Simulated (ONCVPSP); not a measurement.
**What one change does to a pseudopotential (Fr, ONCV)**

ONCVPSP 4.0.1 input, shortened (lines: element, Z, core and valence counts, functional; n l f; lmax; l rc ep ncon nbas qcut; lloc lpopt rc5 dvloc0; l nproj debl; icmod fcfact rcfact), PBE, scalar-relativistic:

```
  Fr 87.00   13    3        4      upf
    1    0    2.00
    2    0    2.00
    2    1    6.00
    3    0    2.00
    3    1    6.00
    3    2   10.00
    4    0    2.00
    4    1    6.00
    4    2   10.00
    4    3   14.00
    5    0    2.00
    5    1    6.00
    5    2   10.00
    6    0    2.00
    6    1    6.00
    7    0    0.50
    2
    0    2.65    0.00    4    8    5.20
    1    2.35    0.00    4    8    4.00
    2    2.80    0.04    4    8    3.50
    4    5    1.95    2.00
    0    2    3.90
    1    3    2.50
    2    1    1.20
    0    0.00    0.00
```

In the d channel the program set the typed energies aside and used 0.050 Ha.

Change: all radii scaled by about 1.18 (s 3.12, p 2.78, d 3.30 bohr); local potential polynomial inside 2.30 bohr (lpopt 5, dvloc0 2 Ha).

Cutoffs: the cutoffs (Ha) at which the residual kinetic energy of the hardest occupied pseudo-wave falls to 1 and 0.1 mHa per electron; they do not see the model core or the augmentation charge, which bear on the density cutoff. Errors are all-electron minus pseudo energies relative to the spin-unpolarised reference configuration.

Question: What does the change do?

Answer: The potential gets softer (8.3 Ha and 24 Ha → 6.7 Ha and 8.4 Ha); the errors of the 4 common tests hardly move; neither file shows a bound ghost. A larger radius leaves more room for a smooth pseudo-wave, so fewer plane waves are needed.

```tsv
quantity	base	changed
cutoff, loose	8.3 Ha	6.7 Ha
cutoff, tight	24 Ha	8.4 Ha
loose cutoff by channel	s 8.3 Ha, p 7.2 Ha	s 6.7 Ha, p 5.1 Ha
bound ghosts	none	none
GHOST(+) flags under 300 eV	s at 112.5 eV, p at 241.8 eV	none
error for 6s2 6p6 7s1, meV [ΔE -1.53 eV]	+0.2	+0.2
error for 6s2 6p6 7s0, meV [ΔE 2.50 eV]	0.0	0.0
error for 6s2 6p6 7s0 7p1, meV [ΔE 0.07 eV]	+0.4	+0.7
error for 6s2 6p6 6d0.5 7s0.5, meV [ΔE -0.57 eV]	-0.1	-0.2
```

Changed file: The cutoffs count occupied waves only; projector 3 of the p channel, the hardest unoccupied one, needs 19 Ha at the loose tolerance.

Time and hardware: of two timed runs behind this, the shorter took 6.1 s of wall time and the longer 6.7 s, on one thread (processor not recorded).
